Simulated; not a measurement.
Species: Cm3+. Configuration: [Rn] 5f6 6f1 (not the ground configuration).

Method: scalar-relativistic Kohn-Sham, PBEsol, spin-unpolarised, spherical densities, finite nucleus; Fermi nuclear charge, rms radius 5.8153 fm; computed with a radial shooting solver on a logarithmic mesh with Libxc functionals.

Energy parts (eV):
total: -848710.16
kinetic: 1015455.73
electron-nucleus: -2161064.78
Hartree: 310535.66
exchange-correlation: -13636.78

Orbitals (lengths in bohr, moments of r in powers of bohr; <r^-3> diverges for s and p1/2):
orbital,occ.,eigenvalue (eV),<r^-3>
1s,2,-128696.2,-
2s,2,-24497.07,-
2p,6,-20057.76,57020
3s,2,-6298.921,-
3p,6,-5078.583,14060
3d,10,-4084.881,1502
4s,2,-1672.752,-
4p,6,-1274.582,3783
4d,10,-896.7887,371.4
4f,14,-505.1171,84.56
5s,2,-407.9026,-
5p,6,-281.7755,945.0
5d,10,-155.0923,77.33
6s,2,-88.2006,-
6p,6,-56.7455,165.3
5f,6,-39.5391,9.314
6f,1,-11.4677,0.4574

The highest occupied level is 6f at -11.468 eV. The electron density at the nucleus is 9.637e+06 e/bohr^3 (large components only). Summed over all electrons, <r^2> = 69.04 bohr^2, which gives a Langevin (diamagnetic) susceptibility term of -54.7 x 10^-6 cm^3/mol.

Timing: the calculation behind this took 0.23 s (wall time) on one thread (processor not recorded).
